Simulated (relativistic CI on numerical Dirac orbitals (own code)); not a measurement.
## Fr⁷⁺: sensitivity of the levels to the model

Base calculation: Dirac-Coulomb-Breit CI, KLI orbitals optimised for each configuration, model QED (radiative potential, 1s self-energy scaled to tabulated hydrogen-like ionisation energies), unscaled Slater integrals.

Configurations in the expansion (outside the closed core [Xe] 4f14): 5d¹⁰6s², 5d¹⁰6s6p, 5d¹⁰6s6d, 5d¹⁰6s5f, 5d¹⁰6s6f, 5d⁹6s²5f, 5d¹⁰6p6d, 5d¹⁰6s6g, 5d¹⁰6s7s, 5d⁹6s²6p, 5d¹⁰6s7p, 5d¹⁰5f6d, 5d⁹6s²5g, 5d¹⁰6s7d, 5d¹⁰5g6p, 5d¹⁰6s8s, 5d¹⁰6s5g, 5d¹⁰6s8p, 5d¹⁰6p6g, 5d⁹6s²6d, 5d¹⁰6s8d, 5d¹⁰6p², 5d⁹5f6p², 5d¹⁰5f², 5d⁹5f³, 5d¹⁰6d², 5d⁹5f6d², 5d¹⁰5f6p, 5d⁹5f²6p, 5d¹⁰6f², 5d⁹5f6f², 5d¹⁰5g², 5d⁹5f5g². Double excitations out of closed p, d and f shells are left out; levels of such configurations are missing from the list, as are those of other unlisted configurations, and high levels can miss mixing partners. These lack a partner that the ground configuration has and come out too high: 5d⁹6s²6p, 5d⁹6s²5g, 5d⁹6s²6d.

Variants: (1) P86 correlation estimate; (2) configuration mixing switched off. Shifts of the energy above 5d¹⁰6s² ¹S0, in cm⁻¹, for the lowest level and the first level of each name with at least 55 % of one term (blank where a level changes its place among those of its configuration and J or its character, or is not in the variant):

```
        Level    Base   Δ(1)    Δ(2)
  5d¹⁰6s² ¹S0       0      0       0
5d¹⁰6s6p ³P°0   99344  +1780     -72
5d¹⁰6s6p ³P°1  107787  +1792   +2545
5d¹⁰6s6p ³P°2  158177  +1788    +923
5d¹⁰6s6p ¹P°1  181825  +1839  +14679
  5d¹⁰6p² ³P0  257451  +3112   -6382
5d¹⁰6s5f ³F°2  295741   -343   +3731
5d¹⁰6s5f ³F°3  296424   -341   +3738
5d¹⁰6s5f ³F°4  297589   -345   +3634
  5d¹⁰6p² ¹D2  302635  +3247   +3914
  5d¹⁰6p² ³P1  303456  +3138   -5268
5d¹⁰6s5f ¹F°3  308008   -306   +5412
 5d¹⁰6s6d ³D1  348019  +4053   -5394
 5d¹⁰6s6d ³D3  356002  +4036   -5074
  5d¹⁰6p² ¹S0  383612  +3132   -3152
 5d¹⁰6s7s ³S1  401459  +4247   -6216
 5d¹⁰6s7s ¹S0  411357  +4232   -5837
5d⁹6s²6p ³P°2  416982  +4787   -5485
 5d¹⁰5f6p ³G3  427142  +1316   -5270
 5d¹⁰5f6p ³F2  439311  +1378   -7842
5d¹⁰6s7p ³P°0  453033  +4479   -5584
5d¹⁰6s7p ³P°1  453818  +4486   -4874
```

At this charge configurations can still be misplaced by up to about 7 % of their energy. Levels and lines within the n = 5 or 6 shells can be off by up to 10 % or somewhat more, and those that change n by about 2 %, since core polarisation is missing. Levels that differ in their count of f electrons can be misplaced by several ten thousand cm⁻¹, since the correlation energy of f electrons is missing or only estimated; rates across such gaps can be off by orders of magnitude.

Ionisation energy from the two ground configurations alone: base 105.752 eV; P86 correlation estimate 106.934 eV. The NIST ASD value (theoretical) is 106 eV.

LS names give the leading component of a level, which can be under half, so a name can repeat, a term be missing and a line seem to break the LS rules.

Cost: 3 timed runs behind this needed 9.5 to 9.8 s of wall time each, on one thread of AMD EPYC 7R43 (Zen 3). The hosts were shared, so the times are rough.
